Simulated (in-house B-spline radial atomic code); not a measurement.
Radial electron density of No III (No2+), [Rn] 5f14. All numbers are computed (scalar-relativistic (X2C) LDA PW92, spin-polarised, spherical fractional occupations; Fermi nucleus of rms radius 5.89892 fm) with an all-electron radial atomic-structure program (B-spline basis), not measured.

One-electron X2C: radii and densities carry no picture-change correction, so inner-shell <1/r> comes out high (for 1s by about 2 % at Z = 33, 5 % at 54, 10 % at 75, 30 % at 118) and <r> low.

Columns: r (bohr), 4πr²n(r) (electrons per bohr), bar.

```
0.000196    12.46 ###
0.000244    16.07 ###
0.000303    20.44 ####
0.000377    25.83 #####
0.000468    32.31 #######
0.000582    40.19 #########
0.000723    49.56 ###########
0.000899    60.66 #############
 0.00112    73.63 ################
 0.00139    88.06 ###################
 0.00173    104.1 ######################
 0.00215    120.8 ##########################
 0.00267    137.2 #############################
 0.00331    151.9 ################################
 0.00412    163.2 ###################################
 0.00512    168.9 ####################################
 0.00637    167.7 ####################################
 0.00791    159.4 ##################################
 0.00983    146.7 ###############################
  0.0122    135.1 #############################
  0.0152    132.2 ############################
  0.0189    144.4 ###############################
  0.0235    170.2 ####################################
  0.0292    197.4 ##########################################
  0.0363    207.5 ############################################
  0.0451    191.9 #########################################
   0.056    167.4 ####################################
  0.0697    165.1 ###################################
  0.0866    190.1 ########################################
   0.108    201.7 ###########################################
   0.134    169.8 ####################################
   0.166      134 ############################
   0.207    140.4 ##############################
   0.257    151.9 ################################
   0.319    117.5 #########################
   0.397    69.88 ###############
   0.493    55.38 ############
   0.613    54.77 ############
   0.762    43.95 #########
   0.947    29.86 ######
    1.18    19.76 ####
    1.46    12.39 ###
    1.82    6.248 #
    2.26    2.407 #
    2.81    0.659 
    3.49   0.1243 
    4.34  0.01542 
     5.4 0.001244
```

On this grid the curve has 4 maxima, near 0.00512, 0.0363, 0.108, 0.257 bohr.

The 5f down radial function P(r) = rR(r), positive near the nucleus:

```tsv
r (bohr)	P
0.0152	0.001225
0.0235	0.005337
0.0363	0.02125
0.056	0.07365
0.0866	0.2096
0.134	0.4394
0.207	0.5615
0.319	0.1904
0.493	-0.6137
0.762	-1.056
1.18	-0.8199
1.82	-0.4082
2.81	-0.1389
4.34	-0.02701
```

A run of the calculation behind this took 0.42 s (wall time) on one thread (processor not recorded).
